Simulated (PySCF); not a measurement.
The aim was a calculation of Cl2Hg, charge +1, doublet, at a GFN2-xTB geometry (such geometries of metal compounds can be far from the true shape) (a state made from the parent by changing its charge; the spin is typed, not shown lowest) (core potentials on Hg) with B3LYP/def2-SVP, IEF-PCM(water) run with PySCF.

PySCF was given this input:
```python
from pyscf import gto, scf, dft, solvent

mol = gto.Mole()
mol.atom = '''
    Hg    0.00000000    0.00000000    0.00000000
    Cl    0.00000000    0.00000000    2.41313807
    Cl   -0.00000000   -0.00000000   -2.41313807
'''
mol.basis = 'def2-svp'
mol.ecp = {'Hg': 'def2-svp'}
mol.charge = 1
mol.spin = 1
mol.verbose = 4
mol.build()

mf = dft.UKS(mol)
mf.xc = 'b3lyp'
mf = mf.PCM()
mf.with_solvent.method = 'IEFPCM-SMD'
mf.with_solvent.eps = 78.3553
mf.kernel()
```

What the program printed (banner, timings and long lists left out):

```
level_shift factor = 0
DIIS = <class 'pyscf.scf.diis.CDIIS'>
diis_start_cycle = 1
diis_space = 8
diis_damp = 0
SCF conv_tol = 1e-09
SCF conv_tol_grad = None
SCF max_cycles = 50
direct_scf = True
direct_scf_tol = 1e-13
number electrons alpha = 27  beta = 26
XC library pyscf.dft.libxc version 7.1.2
    S. Lehtola, C. Steigemann, M. J. T. Oliveira, and M. A. L. Marques,  SoftwareX 7, 1–5 (2018)
XC functionals = b3lyp
    P. J. Stephens, F. J. Devlin, C. F. Chabalowski, and M. J. Frisch,  J. Phys. Chem. 98, 11623 (1994)
radial grids:
    Treutler-Ahlrichs [JCP 102, 346 (1995); DOI:10.1063/1.469408] (M4) radial grids

becke partition: Becke, JCP 88, 2547 (1988); DOI:10.1063/1.454033
pruning grids: <function nwchem_prune>
grids dens level: 3
symmetrized grids: False
atomic radii adjust function: <function treutler_atomic_radii_adjust>
small_rho_cutoff = 0
******** <class 'pyscf.solvent.pcm.PCM'> (In testing) ********

WARN: PCM is an experimental feature. It is still in testing.
Features and APIs may be changed in the future.

lebedev_order = 29 (302 grids per sphere)
eps = 78.3553
frozen = False
Set gradient conv threshold to 3.16228e-05
tot grids = 61504
Traceback (most recent call last):
  File "input.py", line 21, in <module>
  File "<string>", line 2, in kernel
  File "site-packages/pyscf/scf/hf.py", line 2099, in scf
  File "site-packages/pyscf/scf/hf.py", line 132, in kernel
  File "site-packages/pyscf/solvent/_attach_solvent.py", line 88, in get_veff
  File "site-packages/pyscf/solvent/ddcosmo.py", line 764, in kernel
  File "site-packages/pyscf/solvent/pcm.py", line 470, in _get_vind
  File "site-packages/pyscf/solvent/pcm.py", line 445, in build
RuntimeError: Unknown implicit solvent model: IEFPCM-SMD
```

Problem. What went wrong, and how is it mended?

Solution. The model's name is misspelt. The program stops before any SCF cycle: `RuntimeError: Unknown implicit solvent model: IEFPCM-SMD`. Mend: 'IEF-PCM'.
```diff
 mf = mf.PCM()
-mf.with_solvent.method = 'IEFPCM-SMD'
+mf.with_solvent.method = 'IEF-PCM'
 mf.with_solvent.eps = 78.3553
```
The mended run converges to -1073.45718 Eh.
